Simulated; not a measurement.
**Molecular dynamics of BClFH2N**

Input:

```yaml
crystal:
  periodic: [false, false, false]
  atoms:
    - { symbol: B, position_ang: [0.047491, -0.043038, -0.060282] }
    - { symbol: F, position_ang: [-0.027992, -0.578608, 1.16618] }
    - { symbol: "N", position_ang: [1.265295, -0.007113, -0.750091] }
    - { symbol: H, position_ang: [2.126078, -0.38192, -0.351469] }
    - { symbol: H, position_ang: [1.359541, 0.391375, -1.682153] }
    - { symbol: Cl, position_ang: [-1.436313, 0.619302, -0.787185] }
basis:
  gaussian: { orbitals: def2-SVP }
hamiltonian:
  xc: pbe
  dispersion: d4
md:
  timestep: 2.5
  n_steps: 40
  ensemble: nvt_nose_hoover
  temperature: 500.0
  initial_velocities: maxwell_boltzmann
  seed: 223809
  nose_hoover: { tau: 300.0, chain_length: 3 }
```

Launched with:

```bash
$ dft run input.yaml --threads 1 --pin off --max-ram 2048MiB --backend cpu --events-out ev --progress --plain --runs-dir out
```

It starts from a relaxed structure.

Output, in part (step lines, the closing report, with atoms numbered from 0):

```
md step     0: t =     0.00 fs  T =   500.0 K  F+E_penalty+E_count = -17424.40369061 eV  E_kin = 0.258520 eV  conserved = -17424.14517062 eV  (25 SCF iters)
[... lines left out ...]
Total energy: -17410.73254293 eV, -639.8326195342 hartree
Atom 0 at    -0.617731     0.633238    -0.513395 Å, force     1.384951    -0.265014     0.548678 eV/Å
Atom 1 at     0.059401    -0.196337     0.480764 Å, force     0.195590    -0.419556     0.448509 eV/Å
Atom 2 at     0.719737     0.937286    -0.683907 Å, force    -0.771102     0.364810    -0.539267 eV/Å
Atom 3 at    48.753558   -25.653837    12.453383 Å, force    -0.000003    -0.000007     0.000003 eV/Å
Atom 4 at    -1.547231     0.257527    -5.014263 Å, force     0.002017     0.001430     0.015800 eV/Å
Atom 5 at    -2.307910     0.557461    -0.577188 Å, force    -0.811453     0.318337    -0.473723 eV/Å
Dipole moment:    -0.166294    -0.097126     0.020478 e Å
```

The steps, from the saved trajectory:

```tsv
time (fs)	T (K)	potential energy less start (eV)	conserved less start (meV/atom)
0.0	500	0.000	0.00
2.5	553	0.521	91.39
5.0	1027	1.240	252.08
7.5	281	1.612	249.81
10.0	2251	0.209	185.74
12.5	48799	8.770	5632.15
15.0	242965	7.343	22476.01
17.5	222509	8.895	22587.30
20.0	193875	8.505	22544.67
22.5	161193	9.012	22538.06
25.0	132451	9.525	22547.99
27.5	109459	10.372	22549.69
30.0	93978	10.269	22542.26
32.5	81670	10.720	22562.86
35.0	73218	10.292	22565.09
37.5	65121	10.438	22572.30
40.0	59728	9.545	22564.52
42.5	53834	9.263	22565.50
45.0	48946	8.670	22556.89
47.5	43673	8.632	22564.83
50.0	40093	7.665	22524.15
52.5	37045	9.030	22886.70
55.0	39602	10.536	23755.61
57.5	31535	12.340	23730.66
60.0	26979	12.823	23720.49
62.5	23578	13.013	23715.93
65.0	20464	13.307	23715.83
67.5	17602	13.691	23717.78
70.0	15275	13.971	23719.38
72.5	13660	14.007	23719.20
75.0	12614	13.830	23716.97
77.5	11697	13.646	23713.23
80.0	10432	13.730	23712.35
82.5	8995	14.028	23718.76
85.0	8223	14.002	23717.70
87.5	7923	13.737	23711.53
90.0	7255	13.732	23711.98
92.5	6278	13.950	23715.34
95.0	5569	14.066	23717.52
97.5	5404	13.898	23715.11
100.0	5335	13.671	23709.61
```

All steps were run. The conserved energy changed by up to 24000 meV per atom, so the integration failed: the time step of 2.5 fs is too long for the fastest motions that this run met, and the later frames carry no physical meaning.

Parted: N3–H4 1.02 → 56.45 Å, N3–H5 1.02 → 4.93 Å. It ends as BClFN + H + H. Pairs count as bonded within 1.25 times the sum of covalent radii (0.12 Å more for H–H).

Last frame:

```xyz
6
Properties=species:S:1:pos:R:3
B -0.618 0.633 -0.513
F 0.059 -0.196 0.481
N 0.720 0.937 -0.684
H 48.754 -25.654 12.453
H -1.547 0.258 -5.014
Cl -2.308 0.557 -0.577
```

Run time: 66 s on 1 thread of Arm Neoverse V2, with other jobs on the host, peak memory 0.11 GiB.
